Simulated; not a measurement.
Reactions of H$_{8}$O$_{2}$Si$_{3}$ (`O[SiH2][SiH](O)[SiH3]`).

Gas-phase electronic energies from the program, PBE0-D4/def2-TZVP geometries. CCSD(T)/CBS is the MP2 limit (def2-TZVPP, def2-QZVPP) plus CCSD(T) − MP2 in def2-TZVPP, frozen cores. This one scheme is used for every species. DFT in def2-TZVPP. Elements past krypton have def2 core potentials. For Ge, Sn outer-core shells are correlated without core-valence functions, which leaves a few kJ/mol of doubt a bond. Scalar relativity is left out up to krypton. Each species was taken in one conformer, which may not be the lowest.

| reaction | CCSD(T)/CBS(def2) (kJ/mol) |
| --- | --- |
| `O[SiH2][SiH](O)[SiH3]` + `[OH][AlH2]` → `[AlH2][O][SiH3]` + `O[SiH2][SiH2]O` | -107 |
| `O[SiH2][SiH](O)[SiH3]` + `CC(=S)[O][GeH3]` → `CC(=S)O[SiH2]O` + `O[SiH]([SiH3])[GeH3]` | -105 |
| `O[SiH2][SiH](O)[SiH3]` + `CC(O)(F)S` → `O[SiH2][SiH]([SiH3])S` + `CC(O)(O)F` | -9 |
| `O[SiH2][SiH](O)[SiH3]` + `C[O][Al]([CH3])[OH]` → `[CH3][Al]([OH])[SiH3]` + `CO[SiH](O)[SiH2]O` | ? |
| `O[SiH2][SiH](O)[SiH3]` + `BNC=C` → `C=C[SiH](O)[SiH2]O` + `BN[SiH3]` | ? |
| `O[SiH2][SiH](O)[SiH3]` + `N[Si](O)(O)O` → `O[SiH2]N[Si](O)(O)O` + `O[SiH2][SiH3]` | ? |
| `O[SiH2][SiH](O)[SiH3]` + `O=CC(O)F` → `O[SiH](F)[SiH3]` + `O=CC(O)[SiH2]O` | -218 |
| `O[SiH2][SiH](O)[SiH3]` + `O=C=[N][AlH][Cl]` → `O=C=N[SiH2]O` + `O[SiH]([SiH3])[AlH][Cl]` | 31 |
| `O[SiH2][SiH](O)[SiH3]` + `C[S][Sn][OH]` → `C[S][Sn][O][SiH3]` + `O[SiH2][SiH2]O` | -108 |
| `O[SiH2][SiH](O)[SiH3]` + `C=CN(C)C` → `C=CN(C)[SiH3]` + `C[SiH](O)[SiH2]O` | -119 |

Task: Fill in the missing values. (Best estimate.)

Result: Computed: `O[SiH2][SiH](O)[SiH3]` + `C[O][Al]([CH3])[OH]` → `[CH3][Al]([OH])[SiH3]` + `CO[SiH](O)[SiH2]O`: +24.5 kJ/mol; `O[SiH2][SiH](O)[SiH3]` + `BNC=C` → `C=C[SiH](O)[SiH2]O` + `BN[SiH3]`: -78.7 kJ/mol; `O[SiH2][SiH](O)[SiH3]` + `N[Si](O)(O)O` → `O[SiH2]N[Si](O)(O)O` + `O[SiH2][SiH3]`: -89.2 kJ/mol.

Largest T1 diagnostic: 0.016, for `C[S][Sn][OH]`.

Wall times of runs on species here (5 to 14 atoms): PBE0-D4/def2-TZVPP single point (30 runs), 0.7 to 17 s each on 2 to 4 threads, plus one NVIDIA H100 GPU for 5 of the runs; CCSD(T)/def2-QZVPP single point, 30 s on 2 threads; PBE0-D4/def2-TZVP relaxation (30 runs), 2.9 s to 7.6 min each on 2 to 4 threads, plus one NVIDIA H100 GPU for 5 of the runs; PBE0-D4/def2-TZVP vibrational analysis (18 runs), 22 s to 5.3 min each on 2 to 4 threads. They ran on various AMD EPYC, Arm Neoverse and Intel Xeon processors (where recorded). Some hosts and some GPUs were shared, and the program was a development build.
